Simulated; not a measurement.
Values are calculated unless marked as measured or tabulated.
The bohrium ion Bh+, 106 electrons, occupied as [Rn] 5f14 6d4 7s2.

Level of theory: scalar-relativistic Kohn-Sham, PBE, spin-polarised, spherical densities, finite nucleus; open shells are filled with parallel spins first (spin-orbit coupling, left out, can overturn this in heavy ions); Fermi nuclear charge, rms radius 5.97 fm (estimated from 0.836 A^(1/3) + 0.57 fm); hard spherical wall at 15 bohr (a radial shooting solver on a logarithmic mesh with Libxc functionals).

Energy parts (hartree):
total: -41479.5772
kinetic: 52902.6223
electron-nucleus: -108723.8251
Hartree: 14966.5934
exchange-correlation: -624.9677

Orbitals (lengths in bohr, moments of r in powers of bohr):
| orbital | occ. | eigenvalue (hartree) | <r> |
|---|---|---|---|
| 1s up | 1 | -6242.732 | 0.01069 |
| 1s down | 1 | -6242.733 | 0.01069 |
| 2s up | 1 | -1243.090 | 0.04483 |
| 2s down | 1 | -1243.087 | 0.04483 |
| 2p up | 3 | -963.5743 | 0.04412 |
| 2p down | 3 | -963.5711 | 0.04412 |
| 3s up | 1 | -328.8802 | 0.1165 |
| 3s down | 1 | -328.8791 | 0.1165 |
| 3p up | 3 | -253.7385 | 0.1247 |
| 3p down | 3 | -253.7374 | 0.1247 |
| 3d up | 5 | -203.5090 | 0.1146 |
| 3d down | 5 | -203.5067 | 0.1146 |
| 4s up | 1 | -91.49930 | 0.2489 |
| 4s down | 1 | -91.49651 | 0.2489 |
| 4p up | 3 | -67.12932 | 0.2757 |
| 4p down | 3 | -67.12683 | 0.2757 |
| 4d up | 5 | -47.98989 | 0.2847 |
| 4d down | 5 | -47.98687 | 0.2847 |
| 4f up | 7 | -29.54058 | 0.2720 |
| 4f down | 7 | -29.53774 | 0.2720 |
| 5s up | 1 | -22.68508 | 0.4966 |
| 5s down | 1 | -22.67812 | 0.4966 |
| 5p up | 3 | -14.69932 | 0.5696 |
| 5p down | 3 | -14.69346 | 0.5697 |
| 5d up | 5 | -7.90446 | 0.6491 |
| 5d down | 5 | -7.89881 | 0.6489 |
| 5f up | 7 | -1.68362 | 0.8323 |
| 5f down | 7 | -1.66748 | 0.8264 |
| 6s up | 1 | -3.94320 | 1.054 |
| 6s down | 1 | -3.90964 | 1.049 |
| 6p up | 3 | -1.97833 | 1.331 |
| 6p down | 3 | -1.91217 | 1.320 |
| 6d up | 4 | -0.51145 | 2.031 |
| 6d down | 0 | -0.42419 | 2.081 |
| 7s up | 1 | -0.57693 | 2.655 |
| 7s down | 1 | -0.50489 | 2.752 |
| 7p up | 0 | -0.27178 | 3.797 |
| 7p down | 0 | -0.23561 | 4.047 |

The highest occupied level is 7s down at -13.739 eV. Spin moment in Bohr magnetons: 4. The spin density at the nucleus is -10.1 e/bohr^3 (1s -0.1, 2s -6.5, 3s 2.4, 4s 3.9, 5s 1.1, 6s -118.7, 7s 107.7). The density falls to 0.001 e/bohr^3 at r = 4.37 bohr.

Timing: the run behind this needed 0.53 s (wall time) on one thread (processor not recorded).
